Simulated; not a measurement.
Results of a calculation; reference values are marked as such.
The table gives one normalised radial function P(r) = r R(r) (large component) of Lr2+ in [Rn] 5f14 7s1 (r in bohr). Level of theory: Dirac Kohn-Sham, Slater X-alpha with alpha = 0.718, spin-unpolarised, spherical densities, finite nucleus; Fermi nuclear charge, rms radius 5.95 fm (estimated from 0.836 A^(1/3) + 0.57 fm) (a radial shooting solver on a logarithmic mesh with Libxc functionals).

| r | P |
|---|---|
| 0.001249 | 0.0028 |
| 0.001706 | 0.0048 |
| 0.00233 | 0.0084 |
| 0.003183 | 0.0142 |
| 0.004349 | 0.0238 |
| 0.005942 | 0.0389 |
| 0.008182 | 0.0623 |
| 0.01118 | 0.0938 |
| 0.01527 | 0.1317 |
| 0.02086 | 0.1665 |
| 0.0285 | 0.1767 |
| 0.03894 | 0.1309 |
| 0.05362 | 0.0040 |
| 0.07326 | -0.1615 |
| 0.1001 | -0.2408 |
| 0.1367 | -0.0918 |
| 0.1868 | 0.2179 |
| 0.2552 | 0.3171 |
| 0.3514 | -0.0570 |
| 0.4801 | -0.4662 |
| 0.6559 | -0.2702 |
| 0.896 | 0.4188 |
| 1.224 | 0.9025 |
| 1.686 | 0.8414 |
| 2.303 | 0.4791 |
| 3.146 | 0.1691 |
| 4.298 | 0.0334 |
| 5.872 | 0.0031 |
| 8.022 | 0.0001 |

Which n and l does it have? It may be an empty orbital.

Answer. n = 6, l = 1: the number of nodes gives n - l - 1 = 4, the rise at small r points to l (this Dirac orbital starts outside the nucleus as r^gamma with gamma = sqrt((l + 1)^2 - (Z/c)^2) = 1.85; the j = 3/2 orbital of l + 1 starts with the same power, but with a smaller coefficient, and then steepens), and the extent must fit the shell. The curve is that of 6p3/2; the two j differ most near the nucleus, where j = l - 1/2 has the larger amplitude, and in heavy atoms j = l - 1/2 is also the more compact. 6p3/2: eigenvalue -41.873 eV, 4 radial nodes at r = 0.0540, 0.151, 0.339, 0.749 bohr, <r> = 1.57 bohr, 90 % of the charge inside 2.28 bohr.

The calculation behind this took 0.21 s on one thread (processor not recorded).
